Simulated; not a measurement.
Task: The curium ion Cm2+, 94 electrons, occupied as [Rn] 5f7 6d1 (not the ground configuration). Calculated with a radial shooting solver on a logarithmic mesh with Libxc functionals: scalar-relativistic Kohn-Sham, LDA (Slater exchange, Perdew-Wang correlation), spin-polarised, spherical densities, point nucleus; open shells are filled with parallel spins first (spin-orbit coupling, left out, can overturn this in heavy ions). Some entries of the table are withheld. Estimate them.

orbital  occ.  eigenvalue (eV)  <1/r> (bohr^-1)  <r> (bohr)
1s down     1        -128904.7            133.3     0.01278
1s up       1        -128904.7            133.3     0.01278
2s up       1        -24516.79            31.40     0.05366
2s down     1        -24516.73            31.40     0.05366
2p up       3        -20033.54            25.51     0.05066
2p down     3        -20033.48            25.51     0.05066
3s up       1        -6287.302            11.52      0.1386
3s down     1        -6286.489            11.52      0.1386
3p up       3        -5056.773            9.875      0.1439
3p down     3        -5055.925            9.876      0.1439
3d up       5        -4063.746            9.116      0.1312
3d down     5        -4063.054            9.117      0.1312
4s up       1        -1653.843            5.040      0.2988
4s down     1        -1653.229            5.039      0.2988
4p up       3        -1252.908            4.374      0.3240
4p down     3        -1252.339            4.374      0.3240
4d up       5        -875.6618            3.950      0.3353
4d down     5        -875.0343            3.951      0.3352
4f up       7        -484.4167            3.612      0.3276
4f down     7        -483.5467            3.613      0.3275
5s up       1        -389.1300            2.307      0.6130
5s down     1        -386.4411            2.315      0.6116
5p up       3        -262.4140            1.974      0.6930
5p down     3        -259.0597            1.981      0.6911
5d up       5        -136.3055            1.650      0.8056
5d down     5        -132.3878            1.656      0.8034
6s up       1         -71.6583           0.9908       1.338
6s down     1         -67.8651           0.9813       1.349
6p up       3         -41.1317           0.7788       1.662
6p down     3         -38.1258           0.7638       1.690
5f up       7         -22.2723            1.101       1.207
5f down     0         -18.3516            1.082       1.242
6d up       1         -15.4090              (1)         (2)
6d down     0         -13.7009              (3)         (4)

Result: 
(1) 6d up <1/r> (bohr^-1): 0.4957
(2) 6d up <r> (bohr): 2.547
(3) 6d down <1/r> (bohr^-1): 0.4712
(4) 6d down <r> (bohr): 2.673

Run time: the run behind this took 0.43 s of wall time on one thread (processor not recorded).
